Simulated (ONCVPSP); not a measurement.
# Cutoff test, cadmium (Cd), ONCV

- Element: cadmium
- Generator: ONCVPSP 4.0.1
- Type: optimised norm-conserving Vanderbilt (ONCV)
- Functional: LDA (Perdew-Wang 92)
- Relativity: fully relativistic
- Frozen core: [Ar] 3d10
- Valence charge: 20
- Reference configuration: 4s2 4p6 4d10 5s1.5 5p0.5
- Partial waves: 4s+5s: rc 1.65 bohr, ncon 4, nbas 7, qcut 5.9 1/bohr, 2 projectors; 4p+5p: rc 1.45 bohr, ncon 4, nbas 8, qcut 12 1/bohr, 2 projectors; 4d: rc 1.45 bohr, ncon 4, nbas 7, qcut 9.8 1/bohr, local
- Local potential: the d channel
- Core correction: polynomial model core, fcfact 0.25

Open shells are filled in proportion to 2j + 1.

Question: For each optimised wave give the share of its norm inside rc, the residual kinetic energy above qcut (Ha) and the cutoffs (Ha) for errors of 10, 1, 0.1 and 0.01 mHa per electron.

Answer:

| wave | norm inside rc | residual KE | 10 mHa | 1 mHa | 0.1 mHa | 0.01 mHa |
| --- | --- | --- | --- | --- | --- | --- |
| 4s | 0.983 | 7.8e-05 | 7.6 | 9.6 | 16.5 | 45.0 |
| 5s | 0.099 | 2.9e-04 | 6.2 | 12.0 | 30.6 | 60.4 |
| 4p j=3/2 | 0.905 | 2.0e-08 | 16.1 | 36.7 | 46.0 | 53.6 |
| 5p j=3/2 | 0.018 | 7.6e-10 | 10.0 | 15.1 | 36.9 | 47.1 |
| 4p j=1/2 | 0.922 | 1.9e-08 | 16.4 | 34.6 | 45.1 | 53.0 |
| 5p j=1/2 | 0.020 | 9.7e-10 | 10.9 | 16.1 | 36.4 | 47.3 |
| 4d j=5/2 | 0.680 | 3.6e-06 | 27.9 | 35.2 | 41.0 | 46.0 |
| 4d j=3/2 | 0.692 | 4.1e-06 | 28.2 | 35.6 | 41.3 | 46.4 |

The occupied waves need 37 Ha and 46 Ha for 1 and 0.1 mHa. The potential misses its own reference levels by up to 0.4 eV. 1 of 4 tests not solved or not reliable.

The ONCVPSP run behind this needed 4.2 s of wall time on one thread (processor not recorded).
